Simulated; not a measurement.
The numbers below are computed, except where a source is named.
All-electron atom: Pa69+ in [Ar] 3d4. Code: a radial shooting solver on a logarithmic mesh with Libxc functionals. Model: Dirac Kohn-Sham, PBE, spin-unpolarised, spherical densities, finite nucleus; open shells fill j = l - 1/2 first; Fermi nuclear charge, rms radius 5.6995 fm.

Normalised radial functions P(r) = r R(r) (large component), r in bohr:

| r | 2p3/2 | 3s1/2 | 4s1/2 |
|---|---|---|---|
| 0.0006953 | 0.0108 | 0.4482 | 0.2737 |
| 0.0009887 | 0.0207 | 0.5653 | 0.3450 |
| 0.001406 | 0.0395 | 0.7019 | 0.4282 |
| 0.001983 | 0.0736 | 0.8488 | 0.5175 |
| 0.00282 | 0.1377 | 0.9981 | 0.6078 |
| 0.004009 | 0.2536 | 1.1160 | 0.6781 |
| 0.005701 | 0.4568 | 1.1492 | 0.6954 |
| 0.008106 | 0.7972 | 1.0189 | 0.6109 |
| 0.01143 | 1.3163 | 0.6458 | 0.3761 |
| 0.01626 | 2.0672 | -0.0400 | -0.0499 |
| 0.02312 | 2.9740 | -0.9406 | -0.5982 |
| 0.03287 | 3.7825 | -1.6781 | -1.0142 |
| 0.04637 | 4.0494 | -1.6076 | -0.8755 |
| 0.06593 | 3.4194 | -0.2456 | 0.0897 |
| 0.09375 | 2.0601 | 1.8632 | 1.2872 |
| 0.1333 | 0.7734 | 2.9890 | 1.1467 |
| 0.188 | 0.1562 | 2.1936 | -0.8043 |
| 0.2674 | 0.0121 | 0.7482 | -2.3013 |
| 0.3802 | 0.0002 | 0.0971 | -1.4687 |
| 0.5406 | 0.0000 | 0.0034 | -0.2966 |
| 0.7625 | 0.0000 | 0.0000 | -0.0159 |

2p3/2: eigenvalue -21795 eV, 0 radial nodes, <r> = 0.0563 bohr, 90 % of the charge inside 0.0913 bohr. 3s1/2: eigenvalue -9951.0 eV, 2 radial nodes at r = 0.0160, 0.0688 bohr, <r> = 0.143 bohr, 90 % of the charge inside 0.211 bohr. 4s1/2 (empty): eigenvalue -5138.3 eV, 3 radial nodes at r = 0.0157, 0.0643, 0.166 bohr, <r> = 0.275 bohr, 90 % of the charge inside 0.389 bohr.

Run time: the run behind this took 0.08 s of wall time on one thread (processor not recorded).
